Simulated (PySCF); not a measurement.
## The electron affinity along the 6p block

All values are computed (PySCF 2.14, energy differences of UHF-based or UKS calculations, no spin-orbit coupling). Values in eV. The last column holds reference values (measured affinities from photodetachment; the arrow runs from anion to atom). Unmarked ones compare directly (S terms, centres of terms, or small fine structure); those marked * lie between the lowest fine-structure levels and include a spin-orbit shift.

```csv
element,configurations,UHF,SCS-MP2 (valence and next inner shell),CCSD(T) (valence and next inner shell),LDA,r2SCAN,MP2 (valence),reference
"Tl (aug-cc-pwCVDZ-PP with ECP60MDF, ECP)",[Xe] 4f14 5d10 6s2 6p2 → [Xe] 4f14 5d10 6s2 6p1,-0.003,0.131,0.248,0.598,0.482,0.214,0.320 *
"Pb (aug-cc-pwCVDZ-PP with ECP60MDF, ECP)",[Xe] 4f14 5d10 6s2 6p3 → [Xe] 4f14 5d10 6s2 6p2,0.878,1.074,1.188,1.483,1.419,1.169,0.357 *
"Bi (aug-cc-pwCVDZ-PP with ECP60MDF, ECP)",[Xe] 4f14 5d10 6s2 6p4 → [Xe] 4f14 5d10 6s2 6p3,-0.227,0.341,0.442,1.109,0.765,0.311,0.942 *
"Po (aug-cc-pwCVDZ-PP with ECP60MDF, ECP)",[Xe] 4f14 5d10 6s2 6p5 → [Xe] 4f14 5d10 6s2 6p4,0.935,1.589,1.637,2.226,1.890,1.570,n/a
"At (aug-cc-pwCVDZ-PP with ECP60MDF, ECP)",[Rn] → [Xe] 4f14 5d10 6s2 6p5,2.205,2.919,2.918,3.387,3.125,2.921,2.416 *
```

The highest occupied level of the anion is positive for Tl⁻ at LDA, r2SCAN; Pb⁻ at LDA, r2SCAN; Bi⁻ at LDA, r2SCAN; Po⁻ at LDA, r2SCAN, so there the basis helps to hold the electron.

For Tl, Pb, Bi, Po a determinant mixes LS terms or the coupling is close to jj, so these rows are model values.

"Valence" correlates the outer s and p shells and, in groups 3 to 12 and the f block, the outer d or f shell, open or full, or the next shell where the ion has no valence electron left; the wider scheme adds the next inner shell.
